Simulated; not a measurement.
Q: Species: Es83+. Configuration: [Ne] 3s2 3p4. Method: Dirac Kohn-Sham, PBE, spin-unpolarised, spherical densities, point nucleus; open shells are shared between the two j in proportion to 2j + 1; computed with a radial shooting solver on a logarithmic mesh with Libxc functionals. Some entries of the table are withheld. Estimate them.

orbital     occ.  eigenvalue (eV)  r(max) (bohr)  <r^2> (bohr^2)
1s1/2          2        -147062.8       0.007031             (1)
2s1/2          2        -34495.53        0.04297        0.003007
2p1/2          2              (2)        0.02997        0.002034
2p3/2          4              (3)        0.03973        0.003140
3s1/2          2        -13703.95         0.1180         0.01765
3p1/2    1.33333        -13403.98         0.1082         0.01550
3p3/2    2.66667        -11866.37         0.1254         0.02010

A: 
(1) 1s1/2 <r^2> (bohr^2): 0.0002102
(2) 2p1/2 eigenvalue (eV): -33677.33
(3) 2p3/2 eigenvalue (eV): -28013.89

The calculation behind this needed 0.06 s of wall time on one thread (processor not recorded).
